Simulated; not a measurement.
Cost and result for the atomization energy of `BB(C)F` (9 atoms, 8 bonds).

Z-matrix (Å, degrees):
```
C
B 1 1.566
H 1 1.091 2 114.9
H 1 1.097 2 108.4 3 -120.7
H 1 1.095 2 110.2 3 123.3
F 2 1.340 1 116.6 3 -172.8
B 2 1.680 1 123.7 3 7.8
H 7 1.199 2 121.8 1 -89.4
H 7 1.199 2 122.1 1 87.0
```

Total charge 0; spin multiplicity 1. The geometry is a stationary point of PBE0-D4/def2-TZVP. Program: an electronic-structure code. All runs use 2 threads of an AMD EPYC 7B13 on a shared host. Times are those of one run each, without the atoms' runs, and a repeat can differ threefold. Electronic energies, without spin–orbit coupling; frozen cores. CCSD(T)/CBS adds CCSD(T) − MP2 in def2-TZVPP to the MP2 limit, and its time is that of the two runs behind it. T1 = 0.012. B3LYP takes the VWN-RPA correlation (the form of Gaussian; ORCA's B3LYP/G).

CCSD(T)/CBS is a level of theory with its own doubt, some kJ/mol a heavy atom from the limit and from the frozen cores, so smaller differences don't rank the functionals.

```tsv
level	functions	wall time	atomization (kJ/mol)	difference from CCSD(T)/CBS	per bond
BLYP-D4/def2-TZVPP	194	1.6 s	3417.0	17.6	2.2
revPBE-D4/def2-TZVPP	194	1.7 s	3396.4	-3.0	-0.4
PBE0-D4/def2-TZVPP	194	2 s	3435.3	35.9	4.5
CCSD(T)/def2-SVP	81	2.3 s	3279.8	-119.6	-14.9
B3LYP-D4/def2-TZVPP (with forces)	194	2.8 s	3434.5	35.1	4.4
r2SCAN-D4/def2-TZVPP (with forces)	194	3 s	3445.6	46.2	5.8
r2SCANh-D4/def2-TZVPP	194	3.4 s	3429.4	30.0	3.8
PBE-QIDH/def2-TZVPP	194	3.6 s	3414.5	15.1	1.9
B97M-V/def2-TZVPP	194	5.5 s	3445.1	45.7	5.7
ωB97X-V/def2-TZVPP	194	5.5 s	3425.3	25.9	3.2
MP2/def2-QZVPP	378	14 s	3430.7	31.3	3.9
CCSD(T)/def2-TZVPP	194	40 s	3333.3	-66.1	-8.3
CCSD(T)/CBS(def2)	–	54 s	3399.4	0.0	0.0
```

The D4 term adds +18.2 kJ/mol with B3LYP and +9.5 kJ/mol with PBE0; it sums over pairs of atoms, weighted by their polarisabilities, and B3LYP, whose exchange is more repulsive, gets the larger term. From r2SCAN to r2SCAN0 (25 % exact exchange), in def2-TZVPP and without D4, the atomization energy moves by −39.3 kJ/mol: exact exchange takes away binding that semilocal exchange gives to molecules. At CCSD(T), def2-SVP lies −119.6 kJ/mol from the extrapolated value and def2-TZVPP −66.0 kJ/mol: correlation converges slowly with the basis, and small sets miss more of it in the bonded molecule than in its fragments.
